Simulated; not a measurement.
Results of a calculation; reference values are marked as such.
All-electron atom: Ar V in [Ne] 3s2 3p(up 1, down 1) (spins set by hand, not the high-spin state). Code: a radial shooting solver on a logarithmic mesh with Libxc functionals. Model: non-relativistic Kohn-Sham, SCAN, spin-polarised, spherical densities, point nucleus; meta-GGA in the generalised Kohn-Sham scheme.

Unscreened Slater integrals over Kohn-Sham orbitals (eV). They are taken over the spin-up orbitals.

integral,value
"F0(3p,3p)",18.302
"F2(3p,3p)",9.3937
"F0(3p,3s)",18.803
"G1(3p,3s)",12.666
"F0(3p,2p)",24.607
"F2(3p,2p)",4.7721
"G0(3p,2p)",1.9313
"G2(3p,2p)",1.9684
"F0(3p,2s)",24.224
"G1(3p,2s)",1.4810
"F0(3s,3s)",19.359
"F0(3s,2p)",25.523
"G1(3s,2p)",2.0745
"F0(3s,2s)",25.230
"G0(3s,2s)",1.6612
"F0(2p,2p)",66.466
"F2(2p,2p)",30.997
"F0(2p,2s)",62.330
"G1(2p,2s)",36.666
"F0(2s,2s)",59.605

Derived for the open shells (J is the average intra-shell exchange parameter used in DFT+U). 3p: J = F2/5 = 1.879 eV; in LS coupling 1D lies 6 F2/25 = 2.254 eV above 3P.

The run behind this took 0.17 s (wall time) on one thread (processor not recorded).
